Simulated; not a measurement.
Calculated with an electronic-structure code (gas phase, PBE0-D4/def2-TZVP geometries, no zero-point term in ΔE). CCSD(T)/CBS is the MP2 limit (def2-TZVPP, def2-QZVPP) plus CCSD(T) − MP2 in def2-TZVPP, frozen cores. Functionals use def2-TZVPP. One conformer a species, not always the lowest.

Reaction (formal exchange of groups at a B–O bond): `COB(N)O` + `N#Cc1ccccc1` → `N#CB(N)O` + anisole

| level | ΔE (kJ/mol) |
| --- | --- |
| r2SCAN-D4 | 103.1 |
| r2SCANh-D4 | 105.1 |
| ωB97M-V | 101.8 |
| BHLYP | 112.1 |
| HF/def2-TZVPP | 117.6 |
| MP2/def2-TZVPP | 111.0 |
| MP2/def2-QZVPP | 111.8 |
| SCS-MP2/def2-QZVPP | 110.5 |

**Question.** What does CCSD(T)/CBS give? (Best estimate.)

**Answer.** Computed: +107.5 kJ/mol. The listed levels differ from it by -4.4, -2.4, -5.7, 4.6, 10.1, 3.5, 4.3, 3.0 kJ/mol.

**Question.** What do rigid-rotor, harmonic-oscillator terms from PBE0-D4/def2-TZVP frequencies (298.15 K, 1 bar) make of the CCSD(T)/CBS value? (An estimate is asked.)

**Answer.** The program gave: ΔZPE = -0.3 kJ/mol, ΔH = +106.5 kJ/mol, ΔS = 0 J/(mol·K), ΔG = +106.4 kJ/mol.

Largest T1 diagnostic among the species: 0.013.

From r2SCAN to r2SCAN0 (25 % exact exchange), in def2-TZVPP and without D4, ΔE moves by +4.8 kJ/mol. In def2-TZVPP, CCSD(T) changes the Hartree–Fock value by −11.4 kJ/mol (the triples alone add −2.1 kJ/mol) and MP2 changes it by −6.6 kJ/mol.

CCSD(T)/CBS has its own doubt, a few kJ/mol and more with outer-core shells, so smaller differences from it don't rank the levels.

Wall-clock times of runs on species here (8 to 16 atoms): PBE0-D4/def2-TZVPP single point (4 runs), 2 to 12 s each on 2 to 4 threads, plus one NVIDIA H100 GPU for 2 of the runs; PBE0-D4/def2-TZVP vibrational analysis (4 runs), 1.7 to 4.5 min each on 2 to 4 threads, plus one NVIDIA H100 GPU for 2 of the runs. They ran on AMD EPYC 7R13 or Arm Neoverse V1 (where recorded). Some hosts and some GPUs were shared with other jobs. The program was a development build.
